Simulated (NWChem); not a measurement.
Molecule: C2H5Ag; SMILES of its parts C=C.[AgH]

```xyz
8

Ag     0.0000     0.0000     0.5469
H      0.0000     0.0000     2.1866
C      0.0000    -0.6761    -1.7295
C      0.0000     0.6761    -1.7295
H      0.9318    -1.2476    -1.7843
H     -0.9318    -1.2476    -1.7843
H     -0.9318     1.2476    -1.7843
H      0.9318     1.2476    -1.7843
```
Atoms are numbered in this order, from 1.

Program: NWChem. The geometry was optimised at PBE0/def2-SVP. def2 effective core potentials on Ag; no spin-orbit coupling.

Order these by “dipole (D)”, lowest first: B97-D/def2-SVP; PBE/def2-SVP; B97-2/def2-SVP; LDA (Slater exchange, VWN5)/def2-SVP.

LDA (Slater exchange, VWN5)/def2-SVP (4.43), PBE/def2-SVP (4.58), B97-D/def2-SVP (4.69), B97-2/def2-SVP (4.98)
